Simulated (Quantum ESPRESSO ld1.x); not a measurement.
Species: U41+. Configuration: [Kr] 4d10 4f5 (the NIST ground configuration).

Calculated with ld1.x of Quantum ESPRESSO 7.5: scalar-relativistic Kohn-Sham, LDA (Slater exchange, Perdew-Zunger correlation), spin-polarised, spherical densities, point nucleus; open shells are filled with parallel spins first.

Energy parts (eV):
total: -733913.5
kinetic: 868556.5
electron-nucleus: -1773350.8
Hartree: 181482.7
exchange-correlation: -10601.9

Orbitals (lengths in bohr, moments of r in powers of bohr; r(90%) holds 90 % of the orbital's charge):
orbital  occ.  eigenvalue (eV)  r(90%)  <1/r>       <r^4>
1s down     1          -117698  0.0253  123.0   1.955e-07
1s up       1          -117698  0.0253  123.0   1.955e-07
2s up       1         -23362.5  0.0895  28.96  0.00002678
2s down     1         -23362.0  0.0895  28.96  0.00002677
2p up       3         -19686.4  0.0874  24.15  0.00002441
2p down     3         -19685.9  0.0874  24.15  0.00002440
3s up       1         -7125.40   0.216  10.71   0.0009283
3s down     1         -7117.35   0.216  10.72   0.0009260
3p up       3         -6102.79   0.226  9.363    0.001099
3p down     3         -6094.36   0.226  9.372    0.001096
3d up       5         -5224.92   0.212  8.685   0.0008395
3d down     5         -5218.24   0.212  8.694   0.0008357
4s up       1         -2912.31   0.437  4.903     0.01587
4s down     1         -2901.41   0.437  4.895     0.01593
4p up       3         -2557.52   0.467  4.373     0.02055
4p down     3         -2547.39   0.467  4.364     0.02066
4d up       5         -2215.45   0.481  4.031     0.02265
4d down     5         -2205.41   0.482  4.021     0.02281
4f up       5         -1880.02   0.461  3.761     0.01863
4f down     0         -1868.26   0.463  3.754     0.01887
5s up       0         -1549.46   0.768  2.649      0.1562
5s down     0         -1544.53   0.770  2.642      0.1575
5p up       0         -1401.56   0.819  2.420      0.2019
5p down     0         -1397.17   0.821  2.413      0.2037

The highest occupied level is 4f up at -1880.0 eV. The density falls to 0.001 e/bohr^3 at r = 0.97 bohr. Summed over all electrons, <r^2> = 3.174 bohr^2, which gives a Langevin (diamagnetic) susceptibility term of -2.51 x 10^-6 cm^3/mol. Spin moment in Bohr magnetons: 5. For comparison, the ionisation energy in NIST's Atomic Spectra Database is 1910 eV (theoretical). In exact Kohn-Sham theory the highest level is minus the ionisation energy; the functional's error, spin-orbit coupling or QED terms that a run lacks, the filling of open shells and the uncertainty of a tabulated value can all part the two.

Beside tabulated values, note that scalar-relativistic runs lack spin-orbit coupling.

The calculation behind this needed 0.97 s of wall time on one thread (processor not recorded).
